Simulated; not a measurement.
Coupled-cluster diagnostics for trans-Fe(CN)2(en)2 (C6H16FeN6).

Geometry of the singlet (r2SCAN-D4/def2-SVP):

```csv
atom,x (Å),y (Å),z (Å)
Fe1,0.0001,0.0001,-0.0001
C2,-0.0869,-0.5058,1.8525
N3,-0.1399,-0.8165,2.9886
C4,0.0867,0.5052,-1.8529
N5,0.1385,0.8133,-2.9897
N6,1.2000,-1.5880,-0.3748
C7,2.5676,-1.0626,-0.5428
C8,2.7854,0.0102,0.5080
N9,1.7166,1.0148,0.3555
H10,1.1683,-2.2369,0.4168
H11,0.9295,-2.1036,-1.2148
H12,3.3426,-1.8474,-0.4655
H13,2.6243,-0.6172,-1.5499
H14,2.6814,-0.4259,1.5154
H15,3.7988,0.4433,0.4192
H16,1.9233,1.6292,-0.4372
H17,1.6720,1.5926,1.1975
N18,-1.2001,1.5871,0.3790
C19,-2.5348,1.2524,-0.1512
C20,-2.8180,-0.1995,0.1867
N21,-1.7163,-1.0133,-0.3599
H22,-1.2533,1.7439,1.3896
H23,-0.8694,2.4510,-0.0559
H24,-3.3320,1.9079,0.2453
H25,-2.4923,1.3807,-1.2456
H26,-2.8131,-0.3372,1.2807
H27,-3.8091,-0.5033,-0.1978
H28,-1.8378,-1.1354,-1.3694
H29,-1.7319,-1.9392,0.0727
```

Correlated methods freeze 17 core orbitals; core or outer-core shells of Fe are correlated, in sets that lack core-valence functions.

Estimate the CCSD(T) correlation energy, the shares of MP2 and (T), T1 and the reference's ⟨S²⟩ for: charge 0, singlet, own geometry in def2-SVP; and the rough time on 2 threads of AMD EPYC 7R13 on a shared host and a share (18 GiB) of an NVIDIA H100 80GB HBM3.


| state | basis | correlation (eV) | MP2 share (%) | (T) share (%) | T1 | ⟨S²⟩ (pure) | wall time | remarks |
| --- | --- | --- | --- | --- | --- | --- | --- | --- |
| charge 0, singlet, own geometry | def2-SVP | -66.008 | 91.9 | 3.7 | 0.024 | 0.00 (0.00) | 14 s | restricted SCF unstable |
Customary marks for T1 are 0.02 (closed shells), 0.045 (open shells) and about 0.05 (3d metals). T1 exceeds 0.02 in 1 of 1 rows and 0.045 in 0; the higher it lies, the less the single-reference result can be trusted.
